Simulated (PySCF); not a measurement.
# TDDFT excited states: C3H9FSi2

C3H9FSi2.
InChI=1S/C3H9FSi2/c4-1-3(6)2-5/h1H,2H2,5-6H3/b3-1-

Theory: TDDFT B3LYP/def2-SVPD, vertical, gas phase, core orbitals frozen in the response (PySCF). The structure is a single GFN2-xTB conformer in the gas phase; no vibrational or solvent corrections. Torsions of this conformer, `[F:1]/[CH:2]=[C:3](\[SiH3:4])[CH2:5][SiH3:6]`: C2–C3–C5–Si6 99°.

Problem. Predict the UV-vis stick spectrum at this level.

Solution. 

```csv
state,E (eV),λ (nm),f,"main configurations (H = HOMO, L = LUMO)"
S1,6.04,205.1,0.154,"H→L (83%), H→L+1 (12%)"
S2,6.08,204.0,0.030,"H→L+1 (86%), H→L (11%)"
S3,6.53,189.9,0.0050,H→L+2 (82%)
S4,6.72,184.5,0.0074,"H→L+4 (70%), H→L+3 (25%)"
S5,6.82,181.9,0.032,"H→L+3 (60%), H→L+4 (18%), H→L+5 (15%)"
S6,6.95,178.4,0.016,"H→L+5 (75%), H→L+2 (11%)"
S7,7.14,173.6,0.0050,H-1→L (90%)
S8,7.25,170.9,0.042,"H→L+6 (83%), H→L+7 (12%)"
```

Triplets, Tamm–Dancoff:

```csv
state,E (eV),λ (nm),"main configurations (H = HOMO, L = LUMO)"
T1,3.98,311.6,H→L (93%)
T2,5.95,208.3,H→L+1 (95%)
T3,6.40,193.8,"H→L+2 (76%), H→L+3 (10%)"
```

The lowest singlet lies at 6.04 eV (205 nm, ultraviolet) and is strong; its leading configuration is HOMO→LUMO (83%). The lowest level is also the most intense of those listed (f = 0.154). Löwdin shares by element: HOMO carbon 67%, fluorine 13% (atoms not listed hold the other 20%); LUMO carbon 54% or more, silicon 11% or more, fluorine 7% (atoms not listed hold the other 28%). Weighted by f, the mean energy of these states is 6.40 eV. Orbital energies (eV): HOMO-3 -9.53, HOMO-2 -9.49, HOMO-1 -8.98, HOMO -6.91, LUMO -0.61, LUMO+1 0.03, LUMO+2 0.49. Of the 8 states listed, 5 reach f = 0.01 and none stays under 0.0005. The window holds the lowest 8 singlets.

On Arm Neoverse V1, one thread, no GPU, shared host with 64 logical CPUs at a one-minute load of 33, this took 36 s wall and 0.82 GiB of memory at its peak.
